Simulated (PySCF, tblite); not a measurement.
Isomers of C5H13NOSi, one GFN2-xTB conformer each. Single-point energies are computed at PBE0/pcSseg-1 (PySCF, gas phase, no added dispersion term), electronic only.

Question: Rank them by PBE0/pcSseg-1 energy, lowest first (kJ/mol).
A. `[CH3:1][CH2:2][C@@H:3]1[CH2:4][CH2:5][O:6][Si@@H:7]1[NH2:8]` with C1–C2–C3–C4 -172°, O6–Si7–N8–H 30° and 163°, C2–C3–C4–C5 -85°, C3–C4–C5–O6 -37°, C4–C5–O6–Si7 17°, C5–O6–Si7–N8 125°
B. `[NH2:1][Si@@H:2]([OH:3])[CH:4]1[CH2:5][CH2:6][CH2:7][CH2:8]1` with H–N1–Si2–O3 52° and -173°, N1–Si2–O3–H 53°, N1–Si2–C4–C5 -65°, Si2–C4–C5–C6 -164°, C4–C5–C6–C7 25°, C5–C6–C7–C8 0°, C6–C7–C8–C4 -25°
C. `[H]/[N:8]=[CH:7]\[C:4]([SiH2:3][O:2][CH3:1])([CH3:5])[CH3:6]` with C1–O2–Si3–C4 178°, O2–Si3–C4–C5 58°, Si3–C4–C7–N8 101°
D. `[CH3:1][SiH2:2][NH:3][CH2:4][CH:5]1[CH2:6][O:7][CH2:8]1` with C1–Si2–N3–C4 -175°, Si2–N3–C4–C5 -88°, N3–C4–C5–C6 176°
E. `[CH3:1]/[CH:2]=[CH:3]/[Si@H:4]([NH:5][CH3:6])[O:7][CH3:8]` with C2–C3–Si4–N5 129°, C3–Si4–N5–C6 61°, C3–Si4–O7–C8 -177°
F. `[CH3:1][CH2:2][O:3][SiH2:4][NH:5][CH:6]1[CH2:7][CH2:8]1` with C1–C2–O3–Si4 54°, C2–O3–Si4–N5 173°, O3–Si4–N5–C6 -55°, Si4–N5–C6–C7 -176°
G. `[CH3:1][CH2:2]/[CH:3]=[CH:4]\[CH2:5][O:6][SiH2:7][NH2:8]` with C1–C2–C3–C4 86°, C3–C4–C5–O6 149°, C4–C5–O6–Si7 -74°, C5–O6–Si7–N8 -56°, O6–Si7–N8–H 177° and -47°
H. `[CH3:1][CH:2]([CH3:3])[C@@H:4]([SiH3:5])[C:6]([NH2:7])=[O:8]` with C1–C2–C4–Si5 55°, C2–C4–C6–N7 138°, C4–C6–N7–H 177° and -2°
I. `[CH2:1]=[C:2]([CH2:3][CH3:4])[Si@H:5]([NH2:6])[O:7][CH3:8]` with C1–C2–C3–C4 -114°, C1–C2–Si5–N6 90°, C2–Si5–N6–H 24° and -115°, C2–Si5–O7–C8 -65°

Answer: B (0.0), A (43.3), I (126.3), E (144.3), G (152.3), H (159.1), F (191.7), C (211.7), D (279.1).

As drawn, the lowest has an O–H bond and an Si–O bond, which the highest lacks; the highest has a four-membered ring, which the lowest lacks. Neighbours about 10 kJ/mol apart or less (C/C=C/[Si@H](NC)OC and CC/C=C\CO[SiH2]N; CC/C=C\CO[SiH2]N and CC(C)[C@@H]([SiH3])C(N)=O) can change places with a better method, another conformer or zero-point energy. GFN2-xTB itself gives, in the same order: 0.0, 20.1, 133.8, 136.0, 88.9, 158.1, 63.9, 153.1, 216.0. Both levels put the same isomer lowest; measured from each level's own lowest isomer, the values differ by up to 127.8 kJ/mol (CCO[SiH2]NC1CC1: 63.9 against 191.7).

Which frontier levels, dipoles and rotational constants go with these structures?

```tsv
SMILES	HOMO (eV, PBE0/pcSseg-1)	LUMO (eV)	dipole (D)	A, B, C (MHz)
N[Si@@H](O)C1CCCC1	-7.32	0.97	1.74	3255, 1004, 924.3
CC[C@@H]1CCO[Si@@H]1N	-7.13	0.98	0.87	2151, 1643, 1099
C=C(CC)[Si@H](N)OC	-6.95	-0.23	1.31	2450, 1138, 907.8
C/C=C/[Si@H](NC)OC	-6.51	0.19	1.00	1942, 1052, 723.4
CC/C=C\CO[SiH2]N	-7.14	0.33	1.68	3450, 703.8, 667.6
CC(C)[C@@H]([SiH3])C(N)=O	-7.29	0.49	3.38	1836, 1488, 992.1
CCO[SiH2]NC1CC1	-6.22	1.00	0.82	4970, 711.3, 674.3
[H]/N=C\C(C)(C)[SiH2]OC	-7.01	0.01	2.98	2343, 1201, 1002
C[SiH2]NCC1COC1	-6.73	0.90	2.54	4621, 733.1, 676.9
```

What happens when harmonic zero-point energies from GFN2-xTB frequencies are added?

```csv
SMILES,ZPE (kJ/mol),electronic (kJ/mol),with ZPE (kJ/mol)
N[Si@@H](O)C1CCCC1,465.7,0.0,0.0
CC[C@@H]1CCO[Si@@H]1N,466.9,43.3,44.5
C=C(CC)[Si@H](N)OC,453.3,126.3,113.9
C/C=C/[Si@H](NC)OC,452.6,144.3,131.2
CC/C=C\CO[SiH2]N,451.2,152.3,137.8
CC(C)[C@@H]([SiH3])C(N)=O,445.4,159.1,138.9
CCO[SiH2]NC1CC1,455.0,191.7,181.0
[H]/N=C\C(C)(C)[SiH2]OC,450.2,211.7,196.2
C[SiH2]NCC1COC1,453.7,279.1,267.1
```

The zero-point energies span 21.5 kJ/mol. The order is unchanged.

Wall times with 21 atoms in the input: PBE0/pcSseg-1 NMR shielding in PySCF (9 runs), 29 s to 1.7 min each. They ran on one thread of various Arm Neoverse and Intel Xeon processors. The hosts were shared with other jobs.
